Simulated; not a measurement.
Consider the redistribution: `NC#[C][GeH3]` + `BN[SiH2]C` → `C[SiH2][NH][GeH3]` + `BC#CN`.

Isolated molecules relaxed with PBE0-D4/def2-TZVP; ΔE leaves out vibrations. CBS: MP2 limit from def2 TZ/QZ plus the TZ coupled-cluster correction, frozen cores. This one scheme is used for every species. Functionals use def2-TZVPP. B3LYP here is the variant with VWN-RPA as its local correlation; programs differ in this. For Ge outer-core shells are correlated without core-valence functions, which leaves a few kJ/mol of doubt a bond. Scalar relativity is left out up to krypton. One conformer a species, not always the lowest.

```
             level  ΔE (kJ/mol)  difference from CCSD(T)/CBS
              BLYP         53.5                        -17.4
            r2SCAN         53.8                        -17.1
             B3LYP         57.6                        -13.3
           r2SCANh         56.0                        -14.9
       HF/def2-SVP         70.3                         -0.6
   CCSD/def2-TZVPP         74.1                          3.2
CCSD(T)/def2-TZVPP         73.9                          3.0
      HF/CBS(def2)         65.0                         -5.9
     MP2/CBS(def2)         73.9                          3.0
    CCSD/CBS(def2)         71.1                          0.2
       CCSD(T)/CBS         70.9                            0
```

Largest T1 diagnostic among the species: 0.015.

Leaving LDA and LC-ωPBE aside and taking each functional with its dispersion term where it has one, the values, not all of them listed here, spread over 18.8 kJ/mol, from B97M-V to PBE-QIDH. At CCSD(T), def2-SVP lies +9.6 kJ/mol from the extrapolated value and def2-TZVPP +3.0 kJ/mol.

CCSD(T)/CBS has its own doubt, a few kJ/mol and more with outer-core shells, so smaller differences from it don't rank the levels.

Wall times of runs on species here (8 to 13 atoms): LC-wPBE/def2-TZVPP single point (4 runs), 1.6 to 4.2 s each; CCSD(T)/def2-SVP single point (4 runs), 1.3 to 8.5 s each; PBE0-D4/def2-TZVP relaxation (4 runs), 14 to 45 s each; PBE0-D4/def2-TZVP vibrational analysis (4 runs), 57 s to 3.8 min each. They ran on 2 to 4 threads of Arm Neoverse V1 or Arm Neoverse V2 (where recorded). Some hosts were shared, so the times are rough. The program was a development build.
